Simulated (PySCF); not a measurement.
Compound: TcO3(vinyl), C2H3O3Tc (singlet state).
Bonds: Tc1–O2, Tc1–O3, Tc1–O4, Tc1–C5, C5–C6. Hydrogens: H7 on C5; H8, H9 on C6.

Method used: PBE0-D3(BJ)/def2-SVP geometry optimisation, gas phase, def2 core potentials past Kr in PySCF 2.14.0.

(1) How far are the bound atoms from Tc1?

(2) List the angles at Tc1.

(3) What is the shape at Tc1?

(4) What are the other bond lengths?

(5) Give some angles away from the centre.

Answers

(1) 4 atoms: O3 1.666 Å, O4 1.666 Å, O2 1.667 Å, C5 2.036 Å. The nearest atom not counted as bound is H7, at 2.70 Å.

(2) 
```json
{"angle": "O2–Tc1–O3", "degrees": "113.2", "distance of the outer atoms (Å)": "2.78"}
{"angle": "O3–Tc1–O4", "degrees": "113.1", "distance of the outer atoms (Å)": "2.78"}
{"angle": "O2–Tc1–O4", "degrees": "112.1", "distance of the outer atoms (Å)": "2.76"}
{"angle": "O2–Tc1–C5", "degrees": "106.0", "distance of the outer atoms (Å)": "2.97"}
{"angle": "O3–Tc1–C5", "degrees": "105.9", "distance of the outer atoms (Å)": "2.96"}
{"angle": "O4–Tc1–C5", "degrees": "105.8", "distance of the outer atoms (Å)": "2.96"}
```

(3) Distorted tetrahedral: angles from 105.8° to 113.2°; τ4 = (360° − α − β)/141° = 0.95 with α and β the two widest (0 for a square, 1 for a tetrahedron).

(4) C5–C6 1.338 Å; C5–H7 1.098 Å; C6–H8 1.094 Å; C6–H9 1.097 Å.

(5) Tc1–C5–C6 123.5°.

Charge 0, singlet. Whether it is a minimum is left open (no frequencies).

On one thread of an x86-64 server (shared host), this took 2.6 min wall. This is the geometry optimisation.
